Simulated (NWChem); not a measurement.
System: BNH6O; SMILES of its parts BO.N

```xyz
9

B     -0.6060     0.2480    -0.0036
H     -1.2721     0.1791     1.0298
H     -1.2785     0.1840    -1.0367
O      0.4265     1.2324     0.0318
H      0.5081     1.6734    -0.8148
N      0.1913    -1.2361     0.0297
H      0.7762    -1.3736    -0.7958
H     -0.4659    -2.0136     0.0993
H      0.8021    -1.2539     0.8478
```
Atoms are numbered in this order, from 1.

All runs: NWChem. Pople sets run with spherical d functions. Structure relaxed at the PBE0/def2-SVP level.

```csv
atom,ESP charge (e),Mulliken charge (e)
B1,0.655,0.50
H2,-0.285,-0.17
H3,-0.308,-0.17
O4,-0.816,-0.82
H5,0.395,0.43
N6,-0.339,-0.98
H7,0.226,0.40
H8,0.214,0.40
H9,0.258,0.41
```

Question: Find the dipole moment that each set of point charges gives, and compare with the Hartree-Fock/6-31G* density's own.

Answer: 
1. μ = Σ q r × 4.8032 D/(e Å). ESP charges give (2.06, -4.49, -1.32) D, of length 5.12 D.
2. Mulliken charges give (1.27, -4.26, -1.62) D, of length 4.7 D.
3. The density's dipole is 5.20 D: the ESP set is off by 0.08 D in length and the Mulliken set by 0.5 D. ESP charges are fitted to the potential outside the molecule; Mulliken charges are a partition of the basis functions.
